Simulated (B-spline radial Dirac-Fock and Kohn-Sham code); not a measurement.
# Radiative decay of the L1 hole in Md³⁺

System: Md³⁺ in the configuration [Rn] 5f10 7s2 (not the ground configuration).

Input of the calculation (task.json; shells as n, l, electrons):

```json
{"items": [{
  "Z": 101,
  "q": 3,
  "cfg": [[1, 0, 2], [2, 0, 2], [2, 1, 6], [3, 0, 2], [3, 1, 6], [3, 2, 10], [4, 0, 2], [4, 1, 6], [4, 2, 10], [4, 3, 14], [5, 0, 2], [5, 1, 6], [5, 2, 10], [5, 3, 10], [6, 0, 2], [6, 1, 6], [7, 0, 2]],
  "A": 258,
  "rrms": 5.8921,
  "do": ["binding", "quiet", "decay"],
  "holes": ["K", "L1", "L2", "L3", "M1", "M2", "M3", "M4", "M5", "N1", "N2", "N3", "N4", "N5", "N6", "N7"]
}]}
```

Launch: `python xray_run.py task.json out`

Calculated with a B-spline atomic structure program, using one-electron (LDA, Dirac) transition rates at Dirac-Fock energies.

| line | multipole | energy (eV) | width (meV) | share (%) |
| --- | --- | --- | --- | --- |
| L1-L3 | E1 | 7041.7 | 373 | 9.32 |
| L1-M2 | E1 | 21387.2 | 1460 | 36.4 |
| L1-M3 | E1 | 22833.5 | 958 | 23.9 |
| L1-M4 | E2 | 23504.6 | 82.2 | 2.05 |
| L1-M5 | E2 | 23777.3 | 121 | 3.03 |
| L1-N2 | E1 | 26570.0 | 404 | 10.1 |
| L1-N3 | E1 | 26967.7 | 323 | 8.07 |
| L1-N4 | E2 | 27286.6 | 15.0 | 0.374 |
| L1-N5 | E2 | 27356.8 | 24.2 | 0.604 |
| L1-N7 | E3 | 27797.4 | 0.460 | 0.0115 |
| L1-O2 | E1 | 28008.2 | 109 | 2.71 |
| L1-O3 | E1 | 28110.8 | 89.2 | 2.23 |
| L1-O4 | E2 | 28239.4 | 3.13 | 0.0780 |
| L1-O5 | E2 | 28254.8 | 5.12 | 0.128 |
| L1-P2 | E1 | 28369.5 | 21.2 | 0.530 |
| L1-P3 | E1 | 28389.0 | 16.3 | 0.407 |

The listed lines hold 100.0 % of the radiative rate. The radiative width is 4.01 eV in the length form and 4.04 eV in the velocity form; the two differ because the transition energies are not eigenvalue differences of the potential that gave the orbitals.
